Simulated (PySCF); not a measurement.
U⁶¹⁺ (uranium, charge +61) across methods

[Ar] 3d10 4s2 4p1, 2P determinant. Calculation: PySCF 2.14, in an uncontracted even-tempered set (17 s from 9.2 bohr⁻², ratio 2.5; 11 p from 12 bohr⁻², ratio 2.5; 7 d from 21 bohr⁻², ratio 2.5; 4 f from 56 bohr⁻², ratio 2.7; 4 g from 84 bohr⁻², ratio 2.7); the non-relativistic Hamiltonian (point nucleus).

```
   method  E (hartree)  mean ε 4s α (eV)  mean ε 4s β (eV)  mean ε 4p α (eV)  Σ⟨r²⟩ (bohr²)   ⟨S²⟩
     PBE0    -22549.40           -3974.8           -3965.8           -3867.2         0.8493  0.751
      PBE    -22549.06           -3966.2           -3959.6           -3859.0         0.8492  0.750
   r2SCAN    -22549.82           -3967.3           -3957.9           -3860.4         0.8497  0.751
      LDA    -22538.21           -3966.3           -3960.1           -3858.9         0.8495  0.750
BHandHLYP    -22550.39           -3983.7           -3971.9           -3875.8         0.8494  0.751
     MN15    -22552.53           -3972.3           -3963.3           -3878.4         0.8503  0.750
```

(1) Estimate the same row for UHF.

A non-relativistic calculation at this Z misses sizeable relativistic shifts. Spin-orbit coupling, absent here, splits the open shell strongly.

## Answers

(1) E (hartree) = -22548.63403; mean ε 4s α (eV) = -3999.2; mean ε 4s β (eV) = -3982.6; mean ε 4p α (eV) = -3890.8; Σ⟨r²⟩ (bohr²) = 0.8496; ⟨S²⟩ = 0.752.
